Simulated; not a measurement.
Neutral roentgenium, 111 electrons, occupied as [Rn] 5f14 6d10 7s1 (a chosen configuration; the ground configuration is not known).

Method: scalar-relativistic Kohn-Sham, r2SCAN, spin-polarised, spherical densities, finite nucleus; open shells are filled with parallel spins first (spin-orbit coupling, left out, can overturn this in heavy ions); meta-GGA in the generalised Kohn-Sham scheme; Fermi nuclear charge, rms radius 6.05 fm (estimated from 0.836 A^(1/3) + 0.57 fm); computed with a radial shooting solver on a logarithmic mesh with Libxc functionals.

Energy parts (eV):
part                       energy
total                 -1245929.80
kinetic                1635951.84
electron-nucleus      -3309233.49
Hartree                 445595.36
exchange-correlation    -18243.51

Orbitals (lengths in bohr, moments of r in powers of bohr; <r^-3> diverges for s and p1/2; r(max) is where P^2 peaks):
orbital,occ.,eigenvalue (eV),<r^2>,<r^4>,<r^-3>,r(max)
1s up,1,-187667.2,0.0001452,6.598e-08,-,0.005400
1s down,1,-187667.2,0.0001452,6.598e-08,-,0.005400
2s up,1,-38070.46,0.002113,8.077e-06,-,0.03491
2s down,1,-38070.45,0.002113,8.077e-06,-,0.03491
2p up,3,-28789.67,0.002181,9.651e-06,111200,0.03223
2p down,3,-28789.67,0.002181,9.651e-06,111200,0.03223
3s up,1,-10190.17,0.01373,0.0002871,-,0.1009
3s down,1,-10190.16,0.01373,0.0002871,-,0.1009
3p up,3,-7705.579,0.01639,0.0004213,29210,0.1092
3p down,3,-7705.570,0.01639,0.0004213,29210,0.1092
3d up,5,-6162.848,0.01400,0.0003402,2590,0.09054
3d down,5,-6162.841,0.01400,0.0003402,2590,0.09054
4s up,1,-2898.141,0.06138,0.005364,-,0.2238
4s down,1,-2898.124,0.06138,0.005364,-,0.2238
4p up,3,-2092.534,0.07726,0.008624,8457,0.2496
4p down,3,-2092.513,0.07726,0.008624,8457,0.2496
4d up,5,-1502.852,0.08346,0.01053,707.1,0.2524
4d down,5,-1502.831,0.08346,0.01053,707.1,0.2524
4f up,7,-951.9319,0.07580,0.009680,165.4,0.2133
4f down,7,-951.9140,0.07580,0.009680,165.4,0.2133
5s up,1,-739.6618,0.2395,0.07946,-,0.4478
5s down,1,-739.6491,0.2395,0.07945,-,0.4479
5p up,3,-474.5520,0.3195,0.1434,2362,0.5113
5p down,3,-474.5336,0.3194,0.1434,2363,0.5112
5d up,5,-260.6294,0.4114,0.2482,174.8,0.5623
5d down,5,-260.5930,0.4114,0.2482,174.8,0.5623
5f up,7,-63.9883,0.6214,0.6592,29.30,0.6248
5f down,7,-63.9501,0.6213,0.6580,29.30,0.6248
6s up,1,-127.4704,1.017,1.460,-,0.8933
6s down,1,-127.4704,1.017,1.458,-,0.8936
6p up,3,-57.3920,1.629,3.923,451.0,1.086
6p down,3,-57.3763,1.617,3.840,452.6,1.086
6d up,5,-6.7722,4.097,32.05,16.65,1.447
6d down,5,-6.2501,3.991,30.76,17.28,1.435
7s up,1,-9.0546,7.334,84.97,-,2.159
7s down,0,-7.8209,7.532,92.15,-,2.150

The highest occupied level is 6d down at -6.250 eV. The configuration is held as typed, so some empty levels lie below it. Spin moment in Bohr magnetons: 1. The electron density at the nucleus is 3.695e+07 e/bohr^3 (large components only).

Run time: the run behind this took 0.36 s (wall time) on one thread (processor not recorded).
